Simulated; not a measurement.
Reactions of `CC([SiH3])(Cl)Cl`.

Calculated with an electronic-structure code (gas phase, PBE0-D4/def2-TZVP geometries, no zero-point term in ΔE). CCSD(T)/CBS adds triple-zeta CCSD(T) − MP2 to the extrapolated MP2 energy (def2 sets, frozen cores). This one scheme is used for every species. DFT in def2-TZVPP. def2 core potentials past Kr. For Cd, Mg, Te outer-core shells are correlated without core-valence functions, which leaves a few kJ/mol of doubt a bond. One conformer a species, not always the lowest.

| reaction | PBE0-D4 (kJ/mol) | B2PLYP (kJ/mol) |
| --- | --- | --- |
| `CC([SiH3])(Cl)Cl` + H₂Te → `[SiH3]C(Cl)(Cl)[TeH]` + CH₄ | 10 | 8 |
| `CC([SiH3])(Cl)Cl` + `[OH][Mg][Cl]` → `[SiH3][O][Mg][Cl]` + `CC(Cl)Cl` | -126 | -140 |
| `CC([SiH3])(Cl)Cl` + H–F → `CC(F)(Cl)Cl` + SiH₄ | 50 | 45 |
| `CC([SiH3])(Cl)Cl` + H₂ → `[SiH3]C(Cl)Cl` + CH₄ | -55 | -62 |
| `CC([SiH3])(Cl)Cl` + H₂ → `CC(Cl)Cl` + SiH₄ | -36 | -43 |
| `CC([SiH3])(Cl)Cl` → `CC(Cl)Cl` + `[SiH2]` | 232 | 215 |
| `CC([SiH3])(Cl)Cl` + `OCO` → `OCO[SiH3]` + `CC(Cl)Cl` | -81 | -95 |
| `CC([SiH3])(Cl)Cl` + `C=CCCl` → `C/C=C/CCl` + `[SiH3]C(Cl)Cl` | -2 | -2 |
| `CC([SiH3])(Cl)Cl` + `O[SiH2]CS` → `CSC[SiH2]O` + `[SiH3]C(Cl)Cl` | 16 | 17 |
| `CC([SiH3])(Cl)Cl` + `[OH][Cd][OH]` → `[OH][Cd][O][SiH3]` + `CC(Cl)Cl` | -113 | -128 |

**Question.** Give the CCSD(T)/CBS values in the same order. (Best estimate.)

**Answer.** Computed: 2, -133, 63, -51, -31, 225, -85, 4, 21, -117 kJ/mol.

Largest T1 diagnostic: 0.017, for `[OH][Cd][OH]`.

Wall-clock times of runs on species here (2 to 13 atoms): PBE0-D4/def2-TZVPP single point (21 runs), 0.05 to 5.5 s each; PBE0-D4/def2-TZVP vibrational analysis (20 runs), 0.15 s to 4.6 min each. They ran on 2 to 4 threads of various AMD EPYC, Arm Neoverse and Intel Xeon processors (where recorded). Some hosts were shared, so the times are rough. The program was a development build.
